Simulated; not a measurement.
Species: Hs. Configuration: [Rn] 5f14 6d5.5 7s2 7p0.5 (fractional occupations, a model configuration). Calculated with a radial shooting solver on a logarithmic mesh with Libxc functionals: Dirac Kohn-Sham, BP86, spin-unpolarised, spherical densities, finite nucleus; open shells are shared between the two j in proportion to 2j + 1; Fermi nuclear charge, rms radius 5.97 fm (estimated from 0.836 A^(1/3) + 0.57 fm).

Normalised radial functions P(r) = r R(r) (large component), r in bohr:

r	6p3/2	7p1/2
0.001771	0.0069	0.0139
0.002458	0.0121	0.0182
0.00344	0.0212	0.0240
0.004814	0.0363	0.0315
0.006683	0.0596	0.0408
0.009352	0.0945	0.0514
0.01309	0.1397	0.0607
0.01831	0.1856	0.0630
0.02542	0.2062	0.0500
0.03557	0.1605	0.0127
0.04978	0.0131	-0.0439
0.0691	-0.1875	-0.0846
0.09669	-0.2744	-0.0560
0.1353	-0.0511	0.0516
0.1878	0.3146	0.1179
0.2628	0.2850	0.0099
0.3678	-0.2838	-0.1553
0.5106	-0.5318	-0.0832
0.7145	0.1088	0.1820
0.9998	0.8874	0.2387
1.388	0.9723	-0.0409
1.942	0.5501	-0.4100
2.718	0.1753	-0.5852
3.773	0.0309	-0.5149
5.279	0.0023	-0.3118
7.387	0.0001	-0.1281
10.26	0.0000	-0.0341
14.35	0.0000	-0.0047

6p3/2: eigenvalue -42.683 eV, 4 radial nodes at r = 0.0509, 0.142, 0.316, 0.686 bohr, <r> = 1.36 bohr, 90 % of the charge inside 1.96 bohr. 7p1/2: eigenvalue -3.329 eV, 5 radial nodes at r = 0.0386, 0.117, 0.268, 0.570, 1.34 bohr, <r> = 3.58 bohr, 90 % of the charge inside 5.45 bohr.

The calculation behind this took 0.13 s of wall time on one thread (processor not recorded).
